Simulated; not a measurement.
The gradient vanishes at this geometry of B3H3O3 (charge +1), reached from a start meant as [boroxine]+.

```xyz
9

B     -1.0762     1.6171     0.4008
O     -1.1169     0.5548     1.1652
B     -0.0913     0.1087     0.3207
O      0.9748    -1.3554    -0.8915
B      1.4719    -0.3794    -0.0431
O     -0.4607    -1.0774    -0.7311
H     -1.4789     2.6902     0.1277
H     -0.8605    -1.9197    -0.4276
H      2.6378    -0.2390     0.0791
```
Charge +1, spin multiplicity 2.

### Question
Is this stationary point a minimum or a saddle point for PBE0/def2-TZVP, unrestricted? Give the evidence from the Hessian.

### Answer
Minimum. Harmonic wavenumbers (cm⁻¹): 128, 183, 307, 359, 434, 576 (the lowest ones). Another start of this set ends 141.1 kcal/mol lower at this level (the intended structure, bonds 3 B–H, 6 B–O; C2v). At this point <S²> = 0.76.
